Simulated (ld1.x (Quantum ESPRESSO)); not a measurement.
# Cutoff test, Po (Z = 84), TM

* Element: polonium (Po)
* Generator: ld1.x (Quantum ESPRESSO) 7.5
* Type: norm-conserving Troullier–Martins (Kleinman–Bylander form)
* Functional: PBE
* Relativity: scalar-relativistic
* Frozen core: [Xe] 4f14
* Valence charge: 16
* Reference configuration: 5d10 6s1.75 6p4.25
* Partial waves: 6s (bound): rc 1.90 bohr; 5d (bound): rc 1.25 bohr; 6p (bound): rc 1.95 bohr
* Local potential: the p channel
* Core correction: a·sin(br)/r model core inside 1.04 bohr

The pseudo-atom Hamiltonian at the reference potential is diagonalised in spherical Bessel functions j_l(qr) that vanish at 20 bohr, with q² up to the cutoff. All-electron valence levels (Ry): 6s -1.2614, 5d -2.4717, 6p -0.4253.

Problem. How do the lowest levels (Ry) of each channel move with the cutoff, and are there ghosts?

Solution.

```
cutoff (Ry)     s #1     d #1     p #1    p #2    f #1  Σ f·Δε (mRy)
          8  -1.2112  -0.0761  -0.4127  0.0241  0.1113       24098.0
         12  -1.2456  -0.3229  -0.4199  0.0237  0.1113       21539.2
         18  -1.2484  -1.1139  -0.4207  0.0237  0.1113       13620.9
         25  -1.2550  -1.8178  -0.4237  0.0235  0.1113        6557.8
         35  -1.2607  -2.3478  -0.4248  0.0235  0.1113        1243.0
         50  -1.2611  -2.4667  -0.4251  0.0234  0.1113          52.5
         60  -1.2613  -2.4687  -0.4252  0.0234  0.1113          31.2
         80  -1.2614  -2.4698  -0.4253  0.0234  0.1113          20.2
        100  -1.2614  -2.4714  -0.4253  0.0234  0.1113           3.5
        120  -1.2614  -2.4717  -0.4253  0.0234  0.1113           0.5
        160  -1.2614  -2.4718  -0.4253  0.0234  0.1113           0.2
        400  -1.2614  -2.4718  -0.4253  0.0234  0.1113           0.0
```

Result: no extra level below or beside the all-electron valence levels (s, d, p, f tested); 10 mRy is reached at 90 Ry and 1 mRy at 120 Ry.

Time and hardware: the run behind this took 2.9 s (wall time) on one thread (processor not recorded).
